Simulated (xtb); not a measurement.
AsGa, triplet (xtb fills the levels as σ¹π³, a ³Π state, not the molecule's ³Σ⁻ ground state), at a GFN2-xTB geometry (such geometries of metal compounds can be far from the true shape).

xtb was given this input:
```
$ xtb mol.xyz --gfn 2 --uhf 2 --json

# file mol.xyz
2

Ga    -0.00000000    -0.00000000    -1.21454477
As     0.00000000     0.00000000     1.14093600
```

Q: What does this run give for the total energy, dipole moment, partial charges in atom order?

A: 
The total energy is -3.4711 Eh, the dipole moment is 4.84 D and the partial charges in atom order is Ga1 0.12, As2 -0.12.
